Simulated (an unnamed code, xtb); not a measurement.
One start relaxed at several levels (xtb for GFN2-xTB, else the unnamed code in def2-TZVP with def2 ECPs; the unnamed code runs restricted): [NbCl4]+ (intended: SMILES [Cl][Nb+]([Cl])([Cl])[Cl]), bond Nb1-Cl4 stretched by 1.4 A.

```xyz
5

Nb     0.2422     0.1262    -0.0561
Cl     0.3507     0.5713    -2.1673
Cl     0.4005     1.9619     1.0745
Cl    -2.8586    -1.4676     0.6689
Cl     1.8654    -1.1919     0.4799
```
Charge +1, spin multiplicity 1.

Bonds are judged by distance (1.2 times the sum of covalent radii, 1.32 for bridging hydrogen, 1.5 where pieces are held stiffly; atoms across a flat four-ring of two O, N, S or halogen bridges, and doubly bridged s-block atoms, are not joined).

```tsv
level	first stationary point	lowering from it (kcal/mol)	final structure	point group	Cl–Nb bonds (Å)	lowest mode (cm⁻¹)	rough cost (core-s, shared machine)
GFN2-xTB	minimum	0.0	same bonds	Td	2.159	114	-
PBE	minimum	0.0	same bonds	Td	2.214	120	200
PBE0	minimum	0.0	same bonds	Td	2.195	124	400
```
